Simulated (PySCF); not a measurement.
In(H)2(OH)(MeCN) (C₂H₆InNO), SMILES CC#N.[InH2][OH] (of its parts, which are bonded in the computed structure), neutral, multiplicity 1.

Geometry: B3LYP-D3(BJ)/def2-SVP. The structure was generated by enumeration; whether it is a known compound was not checked. The def2 effective core potentials stand for the cores of In; spin–orbit coupling is left out.

Two levels are set side by side: PBE/def2-TZVP (PySCF) and ωB97X/def2-TZVP (PySCF). Same geometry, gas phase. Differences are taken from unrounded values.

| quantity | ωB97X |
|---|---|
| orbital gap (eV) | 11.34 |
| highest occupied level (eV) | -10.16 |
| lowest empty level (eV) | 1.18 |
| dipole moment (D) | 3.17 |
| mean polarisability (bohr³) | 68.5 |

Q: What does PBE give, and how far is it from ωB97X? (Estimate from the structure and the level; the computed values follow.)

A: 
```tsv
quantity	PBE	PBE minus ωB97X
orbital gap (eV)	4.47	-6.87
highest occupied level (eV)	-6.13	4.03
lowest empty level (eV)	-1.66	-2.84
dipole moment (D)	3.17	0.00
mean polarisability (bohr³)	73.2	4.7
```

Without exact exchange PBE keeps part of each electron's self-repulsion, which lifts occupied levels and narrows the gap. PBE's more diffuse valence density responds more strongly to a field. Differences between two approximate levels are no errors against the true value.

Rough cost on one machine, each run with all the roots and properties that it gave: ωB97X against PBE within a factor of 2.
